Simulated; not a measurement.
One change: `C#CC[SiH3]` becomes `BCC#C`.

PBE0-D4/def2-TZVP geometries, multiplicity 1.

```csv
property,`C#CC[SiH3]`
LUMO energy (PBE0/def2-TZVPP) / eV,0.48
HOMO energy (PBE0/def2-TZVPP) / eV,-7.49
size of the dipole moment (B3LYP/def2-TZVPP) / D,0.69
zero-point energy (PBE0-D4/def2-TZVP) / kJ/mol,186.7
LUMO energy (B3LYP/def2-TZVPP) / eV,0.24
"ideal-gas entropy at 298 K and 1 bar (rigid rotor, harmonic PBE0-D4/def2-TZVP) / J/(mol·K)",311
```

Give the same properties after the change, and the shifts. (Estimate.)

The program gave:
```
                                                                                  property  `BCC#C`  shift
                                                        LUMO energy (PBE0/def2-TZVPP) / eV    -1.61  -2.09
                                                        HOMO energy (PBE0/def2-TZVPP) / eV    -7.56  -0.07
                                          size of the dipole moment (B3LYP/def2-TZVPP) / D     0.81   0.12
                                            zero-point energy (PBE0-D4/def2-TZVP) / kJ/mol    172.6  -14.1
                                                       LUMO energy (B3LYP/def2-TZVPP) / eV    -1.85  -2.09
ideal-gas entropy at 298 K and 1 bar (rigid rotor, harmonic PBE0-D4/def2-TZVP) / J/(mol·K)      300    -11
```

With PBE0 the HOMO falls by 0.07 eV and the LUMO falls by 2.09 eV, so the gap narrows by about 2.02 eV. PBE moves the HOMO by -0.03 eV and ωB97M-V by -0.11 eV. The zero-point energy changes by -14.1 kJ/mol with -3 modes. Dipoles are sizes alone; their direction can turn.

B3LYP here is the variant with VWN-RPA as its local correlation; programs differ in this.

Positive LUMOs are unbound, so they and the gaps depend on the basis.

Wall-clock times of runs on species here (9 to 10 atoms): PBE0-D4/def2-TZVPP single point (2 runs), 1.3 to 2.4 s each; B97M-V/def2-TZVPP single point (2 runs), 3.1 to 6.5 s each; wB97M-V/def2-TZVPP single point (2 runs), 4.3 to 8.5 s each; PBE0-D4/def2-TZVP relaxation (2 runs), 17 to 20 s each; PBE0-D4/def2-TZVP vibrational analysis (2 runs), 53 s to 1.9 min each. They ran on 2 threads of AMD EPYC 9R14 or Intel Xeon Platinum 8581C. The hosts were shared, so the times are rough. The program was a development build.
